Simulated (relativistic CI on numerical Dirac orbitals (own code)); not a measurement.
**What each ingredient does to the levels of Th52+**

Base calculation: Dirac-Coulomb-Breit CI, orbitals from a KLI potential per configuration, model QED (radiative potential, 1s self-energy scaled to tabulated hydrogen-like ionisation energies), unscaled Slater integrals.

CI space (outside the closed core [Ar] 3d10): 4s²4p⁶4d², 4s²4p⁶4d4f, 4s²4p⁵4d³, 4s²4p⁵4d²4f, 4s4p⁶4d³, 4s4p⁶4d²4f, 4s²4p⁶4f5s, 4s²4p⁶4d5s, 4s²4p⁶4d5p, 4s²4p⁶4d5d, 4p⁶4d³4f, 4s²4p⁵4d²5s, 4s²4p⁶4d5f, 4s4p⁶4d4f5s, 4s²4p⁶4d5g, 4s²4p⁶5s5p, 4s²4p⁵4d²5d, 4s4p⁶4d²5s, 4s²4p⁶4d6s, 4s²4p⁶4d6d, 4s²4p⁶4f², 4s²4p⁵4f³, 4s4p⁶4f³, 4p⁶4d⁴, 4p⁵4d⁵, 4p⁵4d⁴4f, 4s²4p⁶4f5p, 4s²4p⁵4f²5p, 4s4p⁶4f²5p, 4s²4p⁶5s², 4s²4p⁵4f5s², 4s4p⁶4f5s², 4s²4p⁶5p², 4s²4p⁵4f5p², 4s4p⁶4f5p², 4p⁶4d³5s, 4p⁵4d⁴5s, 4p⁵4d³4f5s, 4s4p⁶4d5s², 4s4p⁵4d4f5s², 4p⁶4d4f5s². Double excitations out of closed p, d and f shells are left out; levels of such configurations are missing from the list, as are those of other unlisted configurations, and high levels can miss mixing partners. These lack a partner that the ground configuration has and come out too high: 4s²4p⁵4d²5s, 4s²4p⁵4d²5d, 4s4p⁶4d²5s.

Variants: (1) valence Slater integrals scaled by 0.9; (2) Breit term removed; (3) non-relativistic limit. Shifts of the energy above 4s²4p⁶4d² ³F2, in cm⁻¹, for the lowest level and the first level of each name with at least 55 % of one term (blank where a level changes its place among those of its configuration and J or its character, or is not in the variant):

```csv
Level,Base,Δ(1),Δ(2),Δ(3)
4s²4p⁶4d² ³F2,0,0,0,0
4s²4p⁶4d² ³P0,97838,-9064,-1208,-42219
4s²4p⁶4d² ³F3,415161,+1484,+7973,-415161
4s²4p⁶4d² ³P1,474211,-3971,+6544,-418592
4s²4p⁶4d² ¹G4,475020,-4192,+9272,
4s²4p⁶4d² ³F4,864972,-525,+16179,
4s²4p⁶4d² ¹S0,1004883,-14684,+13446,-792410
4s²4p⁶4d4f ³H°4,2518287,+3055,+14387,
4s²4p⁵4d³ ³P°1,2642691,+2665,+21366,
4s²4p⁵4d³ ³I°7,2649384,+1586,+26658,-945206
```

At this charge energies of transitions that change n are usually good to better than 1 %, and those within a shell (Δn = 0) to a few per cent.

Ionisation energy from the two ground configurations alone: base 3013.03 eV; Breit term removed 3015.63 eV. The NIST ASD value (theoretical) is 3013 eV.

LS names give the leading component of a level, which can be under half, so a name can repeat, a term be missing and a line seem to break the LS rules.

Cost: 4 timed runs behind this took 11 to 15 s of wall time each, on one thread of Arm Neoverse V2. The hosts were shared with other jobs.
